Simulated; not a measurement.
A set of 12 reactions (isomerisation), with CCSD(T)/CBS values in kJ/mol:

| reaction | ΔE |
| --- | --- |
| `C1[SiH2]CS1` → `C[Si]SC` | -18.3 |
| `C=C1CBO1` → `OCC1=CB1` | 154.4 |
| `[F][Al]1[CH2][SiH2]1` → `F[SiH]1[CH2][AlH]1` | 51.6 |
| `B1N[SiH2][SiH2]1` → `[SiH3][SiH]1BN1` | 95.5 |
| `F[C@H]1C[Si@@H]1F` → `C=C[SiH](F)F` | -312.1 |
| `O[SiH2]C[SiH2]O` → `CO[SiH](O)[SiH3]` | 109.3 |
| `CC(O)(F)C=O` → `COC1(F)CO1` | 134.5 |
| `CC(=N)C[SeH]` → `C[Se]CC=N` | 17.9 |
| `CC(=N)C[SeH]` → `C=CC(N)[SeH]` | 41.9 |
| `CBNCO` → `BNC(C)O` | 24.7 |
| `CB1C[Se]1` → `B[Se]C=C` | 79.8 |
| `O=CCC1CO1` → `O=CC1(O)CC1` | -43.2 |

Gas-phase electronic energies from the program, PBE0-D4/def2-TZVP geometries. CCSD(T)/CBS adds triple-zeta CCSD(T) − MP2 to the extrapolated MP2 energy (def2 sets, frozen cores). This one scheme is used for every species. Functionals use def2-TZVPP. B3LYP here is the variant with VWN-RPA as its local correlation; programs differ in this. For Se outer-core shells are correlated without core-valence functions, which leaves a few kJ/mol of doubt a bond. Scalar relativity is left out up to krypton. One conformer a species, not always the lowest. Close contacts that the SMILES don't draw, and that count in the energies: S···Si 2.59 Å in `C1[SiH2]CS1`.

Q: Give the mean, mean absolute and largest difference (level minus CCSD(T)/CBS, kJ/mol) for: B3LYP-D4, ωB97M-V, PBE, r2SCAN, PBE0, B3LYP, HF/def2-TZVPP, CCSD/def2-TZVPP, CCSD(T)/def2-TZVPP, HF/def2-QZVPP, MP2/def2-QZVPP, SCS-MP2/def2-QZVPP, HF/CBS(def2), MP2/CBS(def2). (Best estimate.)

A: Computed: 
```tsv
level	mean	mean absolute	largest
B3LYP-D4	-2.3	5.0	-13.0
ωB97M-V	0.7	4.5	17.6
PBE	0.2	10.7	44.3
r2SCAN	0.8	7.0	23.2
PBE0	1.3	9.2	35.5
B3LYP	-2.7	6.6	-17.5
HF/def2-TZVPP	-4.6	9.9	-28.4
CCSD/def2-TZVPP	-0.2	2.3	-5.5
CCSD(T)/def2-TZVPP	0.1	2.1	-4.5
HF/def2-QZVPP	-4.9	10.1	-30.5
MP2/def2-QZVPP	1.7	4.2	12.8
SCS-MP2/def2-QZVPP	0.4	2.8	9.2
HF/CBS(def2)	-4.9	10.2	-30.8
MP2/CBS(def2)	1.8	4.7	14.3
```

The largest T1 diagnostic in the set is 0.015, for `[SiH3][SiH]1BN1` (customary mark 0.02).

CCSD(T)/CBS is a level of theory with its own doubt, and the functionals carry their triple-zeta basis error, so these figures describe this set and don't rank the functionals.

Wall times of runs on species here (8 to 13 atoms): PBE0-D4/def2-TZVPP single point (23 runs), 1.4 to 12 s each on 2 to 4 threads, plus one NVIDIA H100 GPU for one of the runs; B97M-V/def2-TZVPP single point (14 runs), 4.1 to 16 s each on 2 to 4 threads; MP2/def2-QZVPP single point (22 runs), 11 to 46 s each on 2 to 4 threads, plus one NVIDIA H100 GPU for one of the runs; PBE0-D4/def2-TZVP vibrational analysis (14 runs), 54 s to 4.1 min each on 2 to 4 threads. They ran on various AMD EPYC, Arm Neoverse and Intel Xeon processors (where recorded). Some hosts and some GPUs were shared, and the program was a development build.
